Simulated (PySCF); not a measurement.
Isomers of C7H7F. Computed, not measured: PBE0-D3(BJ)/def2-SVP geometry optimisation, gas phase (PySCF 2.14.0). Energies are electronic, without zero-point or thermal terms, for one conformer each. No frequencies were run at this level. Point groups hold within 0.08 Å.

Question: Order them by energy at this level, lowest first, and give relative energies in kcal/mol.
A. `C1[C@H](F)[C@]12[C@H](C#C)C2`
B. 4-fluorotoluene (`Cc1ccc(F)cc1`)
C. `c1(F)cccc(c1)C`

Answer: C (0.0), B (0.4), A (97.0).

As drawn, the lowest has an aromatic ring, which the highest lacks; the highest has a three-membered ring, a C≡C bond and a quaternary carbon, which the lowest lacks. Neighbours under 2.5 kcal/mol apart (Cc1cccc(F)c1 and Cc1ccc(F)cc1) can change places with a better method, another conformer or zero-point energy.

```csv
SMILES,E (Eh),E rel (kcal/mol),dipole (D),point group,"A, B, C (MHz)"
Cc1cccc(F)c1,-370.12731,0.0,1.65,–,"3663, 1764, 1200"
Cc1ccc(F)cc1,-370.12662,0.4,1.77,Cs,"5526, 1431, 1145"
C#C[C@@H]1C[C@]12C[C@@H]2F,-369.97274,97.0,1.75,C1,"3690, 1389, 1266"
```

Time and hardware: 3 timed runs behind this (PBE0-D3(BJ)/def2-SVP geometry optimisation; inputs of 15 atoms) took 42 to 75 s of wall time each, on one thread of Arm Neoverse V2 (where recorded). Some hosts were shared with other jobs, which can slow a run.
